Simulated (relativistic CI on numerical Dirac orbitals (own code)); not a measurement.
## Lr⁸⁴⁺: q coefficients and field-shift factors

Computed by Dirac-Coulomb-Breit CI, KLI orbitals optimised for each configuration, derivatives by finite differences, unscaled Slater integrals, QED left out (own radial code, finite nucleus).

Configurations in the expansion (outside the closed core [Ne]): 3s2 3p6 3d, 3s2 3p5 3d2, 3s2 3p4 3d3, 3s 3p6 3d2, 3p6 3d3, 3s 3p5 3d3, 3s2 3p6 4s, 3s2 3p6 4p. Levels of other configurations are missing.

With x = (α/α₀)² − 1 an excitation energy changes as ω = ω₀ + qx; K = 2q/ω₀ is the relative enhancement. Terms are leading LS components, so labels can repeat. The field-shift factor is F = δν/δ⟨r²⟩ for the transition from the lowest level.

Lowest level 3s2 3p6 3d 2D_3/2.

```tsv
Level	ω₀ (cm⁻¹)	q (cm⁻¹)	F (GHz/fm²)
3s2 3p6 3d 2D_5/2	2879978	3.006e+06	416
3s2 3p5 3d2 4D°_3/2	3263724	367100	281
3s2 3p5 3d2 4D°_1/2	3327290	395200	287
3s2 3p5 3d2 4F°_5/2	3350177	357300	290
3s2 3p5 3d2 2G°_7/2	3359474	333500	293
3s2 3p5 3d2 2P°_3/2	3684256	402200	301
3s2 3p5 3d2 4D°_5/2	6059040	3.355e+06	700
3s2 3p5 3d2 4G°_9/2	6099950	3.317e+06	728
3s2 3p5 3d2 4F°_7/2	6153127	3.34e+06	721
3s2 3p5 3d2 4D°_3/2	6208354	3.365e+06	695
3s2 3p5 3d2 4P°_5/2	6224403	3.35e+06	708
3s2 3p5 3d2 2H°_11/2	6225898	3.293e+06	735
3s2 3p5 3d2 2G°_7/2	6248923	3.33e+06	706
3s2 3p5 3d2 2S°_1/2	6342767	3.369e+06	691
3s2 3p5 3d2 2G°_7/2	6392750	3.347e+06	707
3s2 3p5 3d2 4D°_5/2	6418039	3.366e+06	712
3s2 3p5 3d2 2G°_9/2	6445856	3.331e+06	713
3s2 3p5 3d2 4S°_3/2	6469652	3.386e+06	704
3s2 3p4 3d3 2D_3/2	6687316	768100	651
3s2 3p5 3d2 2D°_3/2	6700160	3.4e+06	684
3s2 3p4 3d3 4P_1/2	6751921	802800	649
3s2 3p5 3d2 2F°_5/2	6764519	3.365e+06	726
3s2 3p4 3d3 2F_7/2	6778267	741100	664
```

At this charge energies of transitions that change n are usually good to better than 1 %, and those within a shell (Δn = 0) to a few per cent.

**Question.** Which transition from the lowest level has the largest |K|?

**Answer.** 3s2 3p6 3d 2D_5/2 at 2879978 cm⁻¹, K = 2.09.
